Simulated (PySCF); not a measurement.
# A single-point calculation

[Tl(NCS)2]+ (singlet). PySCF 2.14.0, RKS PBE0, Tl def2-SVP with ECP60, N def2-SVP, C def2-SVP, S def2-SVP; non-relativistic Hamiltonian with scalar-relativistic core potentials where named; density fitting; no spin-orbit coupling. Purpose: finer grid at the relaxed geometry.

```python
mol = gto.M(atom='''
Tl     0.00000     0.00000     1.06188
N      2.01891    -0.00000     1.41662
C      2.92232    -0.00000     0.58037
S      4.18919    -0.00000    -0.31312
N     -2.01891     0.00000     1.41662
C     -2.92232     0.00000     0.58037
S     -4.18919     0.00000    -0.31312''',
    basis={'Tl': 'def2-SVP', 'N': 'def2-SVP', 'C': 'def2-SVP', 'S': 'def2-SVP'},
    ecp={'Tl': 'def2-SVP'},
    charge=1, spin=0)
mf = dft.RKS(mol, xc='PBE0')
mf.grids.atom_grid = (75, 302)
mf = mf.density_fit()  # fitting sets: Tl def2-universal-JKFIT, N def2-universal-JKFIT, C def2-universal-JKFIT, S def2-universal-JKFIT
mf.conv_tol = 1e-09; mf.max_cycle = 55
mf.kernel(dm0)  # dm0: converged density of the relaxed state
mf.nuc_grad_method().kernel()
```

Run from Python with OMP_NUM_THREADS=2; the lines above give its settings. Where DIIS fails, smearing, a level shift and second-order steps follow.
It took 20 s on 2 threads of Arm Neoverse V2, with other jobs on the host, with gradient, populations and further properties, from an already converged density.

Problem. Where do the frontier levels lie, over both spins?

Solution. HOMO -12.08 eV, LUMO -9.11 eV. 

Problem. What are the Mulliken charges and spins?

Solution. 
| atom | charge (e) | spin (e) |
| --- | --- | --- |
| Tl1 | 0.984 | 0.000 |
| N2 | -0.308 | 0.000 |
| C3 | 0.175 | 0.000 |
| S4 | 0.141 | 0.000 |
| N5 | -0.308 | 0.000 |
| C6 | 0.175 | 0.000 |
| S7 | 0.141 | 0.000 |

Problem. What forces act on the atoms (eV/Å)?

Solution. 
```
Tl   0.00  0.00  0.00
N   -0.02  0.00  0.00
C    0.00  0.00  0.02
S    0.01  0.00 -0.01
N    0.02  0.00  0.00
C    0.00  0.00  0.02
S   -0.01  0.00 -0.01
```
Forces carry noise of the integration grid, about 0.01 to 0.03 eV/Å.
